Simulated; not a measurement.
**Cost against result**

Saddle point of CH8BNO, closed shell (CH₅N ([CH3][NH2]) + BH₃O ([BH2][OH]) → CH₆BN ([BH2][NH][CH3]) + H₂O; bonds formed: O2–H5; dative contacts that become bonds: B1–N6; bonds broken: B1–O2, H5–N6), PBE0-D4/def2-TZVP structure:

```
atom    x (Å)    y (Å)    z (Å)
  B1   0.4987  -0.7425   0.7592
  O2   1.5654   0.4567   1.0523
  H3   1.1069  -1.7782   0.7205
  H4  -0.4087  -0.6626   1.5512
  H5   1.0896   0.6786   0.0399
  N6   0.1618  -0.1381  -0.6296
  C7  -1.1791   0.3472  -0.9084
  H8   1.2529   1.0496   1.7420
  H9   0.5282  -0.6681  -1.4085
 H10  -1.5083   0.9894  -0.0895
 H11  -1.9063  -0.4666  -0.9991
 H12  -1.2015   0.9344  -1.8302
```

Barriers are electronic and count from the start structure reached by relaxing down the imaginary mode.

Computed with an electronic-structure code (basis: as named in each row); correlated methods freeze the cores. B3LYP uses VWN-RPA correlation. Extrapolation: Hartree–Fock as exp(−7.88 √X), correlation as X^−2.97.

Times are rough, for one single point on 4 threads of a shared host (Arm Neoverse V2).

The estimate by CCSD(T) at an estimated basis limit (MP2 extrapolated from triple and quadruple zeta, plus CCSD(T) − MP2 in triple zeta) is 27.98 kcal/mol.

```tsv
method	basis	time (s)	barrier (kcal/mol)	method less estimate
HF	STO-3G	under 1	20.65	-7.33
PBE-D4	STO-3G	under 1	-3.96	-31.94
SPW92	def2-SVP	under 1	16.79	-11.19
B3LYP-D4	6-31G	under 1	24.30	-3.68
PBE-D4	def2-SVP	under 1	20.23	-7.76
PBE0-D4	def2-SVP	under 1	23.40	-4.58
SPW92	def2-TZVPP	under 1	19.61	-8.37
PBE-D4	def2-TZVPP	1	22.75	-5.23
BLYP-D4	def2-TZVPP	1	24.94	-3.04
B3LYP-D4	def2-TZVPP	2	26.93	-1.05
BHLYP-D4	def2-TZVPP	2	30.37	2.39
PBE0-D4	def2-TZVPP	2	25.54	-2.44
CAM-B3LYP-D4	def2-TZVPP	2	27.18	-0.80
wB97M-V	def2-SVP	2	24.16	-3.82
r2SCAN-D4	def2-TZVPP	2	25.41	-2.57
CCSD(T)	def2-SVP	3	27.21	-0.77
r2SCAN0-D4	def2-TZVPP	3	27.18	-0.80
B2PLYP	def2-TZVPP	3	27.25	-0.74
PBE-QIDH	def2-TZVPP	4	27.23	-0.75
RPA on PBE	def2-TZVPP	4	27.12	-0.86
wB97X-V	def2-TZVPP	5	27.29	-0.69
wB97M-V	def2-TZVPP	6	26.90	-1.08
B97M-V	def2-TZVPP	6	28.70	0.72
MP2	def2-QZVPP	14	26.75	-1.23
CCSD(T)	def2-TZVPP	72	27.85	-0.13
```

All methods are single points on the PBE0-D4 structures; a negative value means that the method puts the saddle structure below the start.

No T1 diagnostic of these runs exceeds 0.012.

Labels in which every atom is bracketed show which atoms are joined, not bond orders.
